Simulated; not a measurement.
`FB(F)N[SiH3]` + `C=N` → `C=NB(F)F` + `N[SiH3]` at 700 K and 1 bar (ligand exchange at a B–N bond).

Calculated with an electronic-structure code (gas phase, PBE0-D4/def2-TZVP geometries, no zero-point term in ΔE). CCSD(T)/CBS adds triple-zeta CCSD(T) − MP2 to the extrapolated MP2 energy (def2 sets, frozen cores). This one scheme is used for every species. One conformer a species, not always the lowest.

```csv
species,CCSD(T)/CBS energy (Eh),H − E (kJ/mol),S (J/(mol·K))
`FB(F)N[SiH3]`,-570.75785,208.0,446.8
`C=N`,-94.52360,135.6,268.6
`C=NB(F)F`,-318.45710,161.8,384.8
`N[SiH3]`,-346.80422,180.7,336.3
```

H − E and S are ideal-gas, rigid-rotor, harmonic terms from PBE0-D4/def2-TZVP, for one conformer and one mirror image of each species. 1 Eh = 2625.50 kJ/mol, R = 8.31446 J/(mol·K).

By hand: ΔE, ΔH, ΔS and ΔG.

ΔE = (-318.45710) + (-346.80422) − (-570.75785) − (-94.52360) = 0.02013 Eh = 52.9 kJ/mol. Δ(H − E) = 161.8 + 180.7 − 208.0 − 135.6 = -1.1, so ΔH = 51.8 kJ/mol. ΔS = 384.8 + 336.3 − 446.8 − 268.6 = 5.7 J/(mol·K). ΔG = 51.8 − 700 × (5.7)/1000 = 47.8 kJ/mol.

By hand: the equilibrium constant, and the temperature at which ΔG would vanish if ΔH and ΔS stayed fixed.

log₁₀ K = −ΔG/(RT ln 10) = -3.6. ΔG = 0 at ΔH/ΔS = 9088 K, far beyond where these terms or the molecules hold.

The number of gas molecules stays the same, so ΔS is small and ΔH decides. A doubt of 5 kJ/mol in ΔE shifts log₁₀ K by 0.4 here. Other conformers and mirror images would add mixing entropy, several J/(mol·K) or more a flexible species. Modes under 60 cm⁻¹, often nearly free rotors, make the harmonic entropy too high. These are equilibria of isolated gas molecules and say nothing of rates. Largest T1 diagnostic: 0.013 (customary marks: 0.02 for closed shells, 0.045 for open ones).

Wall times of runs on species here (5 to 9 atoms): PBE0-D4/def2-TZVP relaxation (4 runs), 4 to 33 s each; PBE0-D4/def2-TZVP vibrational analysis (4 runs), 11 s to 2.1 min each. They ran on 2 to 4 threads of Arm Neoverse V2 (where recorded). Some hosts were shared, so the times are rough. The program was a development build.
